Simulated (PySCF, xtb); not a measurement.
Protons, H atoms and electrons added to or taken from fluoromethane (CH3F). Isolated molecules, 0 K electronic values unless said otherwise. Strings in code marks are SMILES.

Quantity: gas-phase deprotonation enthalpy at 298 K, in kcal/mol. Thermal and zero-point terms are GFN2-xTB rigid-rotor harmonic values (xtb). Levels without diffuse functions put anions too high.

Level: BP86/6-31G* // PBE0-D3(BJ)/def2-TZVPD (PySCF).

```csv
species,E (Ha),H(298 K) − E (Ha)
`FC`,-139.72503,0.04174
`[CH2-]F`,-139.02100,0.02563
H+,0,0.00236
```

Work out the gas-phase deprotonation enthalpy at 298 K.

H = E + (H − E) for each species, with 5/2 RT for the lone particle. The enthalpy of the separated products less that of the bound species is 0.69028 Ha, or 433.2 kcal/mol.
